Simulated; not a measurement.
The gradient vanishes at this geometry of C2H4Ge2 (point group C2v).

```xyz
8

Ge     1.3616     1.1227    -0.2720
Ge    -1.0745     1.2414     0.7016
C     -0.1909    -1.5725    -0.2858
C     -0.0337    -0.2778    -0.0507
H      0.5932     1.6746     1.2799
H     -0.1345     2.1036    -0.5930
H      0.5906    -2.1876    -0.7301
H     -1.1116    -2.1044    -0.0499
```
Charge 0, spin multiplicity 1.

Task: A frequency calculation with B3LYP (VWN5)/def2-TZVP, restricted follows. What does it show?

Result: Minimum. Modes (cm⁻¹): 194, 252, 286, 460, 469, 573, 580, 790, 809, 971, 977, 1090 (the lowest ones). Another start of this set ends 10.4 kcal/mol lower at this level ([CH3][Ge]1=[Ge]=[CH]1; Cs).
